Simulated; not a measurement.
`[CH3][GeH2][AlH][C]#N` + `BO` → `B[O][GeH2][CH3]` + `N#[C][AlH2]`  (cleavage of the Ge–Al bond)

Computed with an electronic-structure code on PBE0-D4/def2-TZVP structures; ΔE is electronic, products minus reactants. CBS: MP2 limit from def2 TZ/QZ plus the TZ coupled-cluster correction, frozen cores. This one scheme is used for every species. DFT in def2-TZVPP. B3LYP here is the variant with VWN-RPA as its local correlation; programs differ in this. For Ge outer-core shells are correlated without core-valence functions, which leaves a few kJ/mol of doubt a bond. Scalar relativity is left out up to krypton. Each species was taken in one conformer, which may not be the lowest.

CCSD(T)/CBS gives -2.5 kJ/mol.

Task: Another level gave +10.6 kJ/mol. Which?
A. MP2/def2-TZVPP
B. B3LYP-D4/def2-TZVPP
C. PBE0/def2-TZVPP
D. r2SCAN/def2-TZVPP

Result: C. PBE0 10.6, MP2/def2-TZVPP -9.6, B3LYP-D4 -3.8, r2SCAN 1.0 kJ/mol.

Largest T1 diagnostic among the species: 0.014.

From PBE to PBE0 (25 % exact exchange), in def2-TZVPP and without D4, ΔE moves by −3.7 kJ/mol. In def2-TZVPP, CCSD(T) changes the Hartree–Fock value by +17.3 kJ/mol (the triples alone add +1.3 kJ/mol) and MP2 changes it by +13.6 kJ/mol.

CCSD(T)/CBS has its own doubt, a few kJ/mol and more with outer-core shells, so smaller differences from it don't rank the levels.

Wall times of runs on species here (5 to 11 atoms): PBE0-D4/def2-TZVPP single point (4 runs), 0.65 to 3.1 s each; CCSD(T)/def2-TZVPP single point (4 runs), 2.5 s to 2.9 min each. They ran on 2 to 4 threads of Arm Neoverse V1 or Intel Xeon Platinum 8375C (where recorded). Some hosts were shared, and the program was a development build.
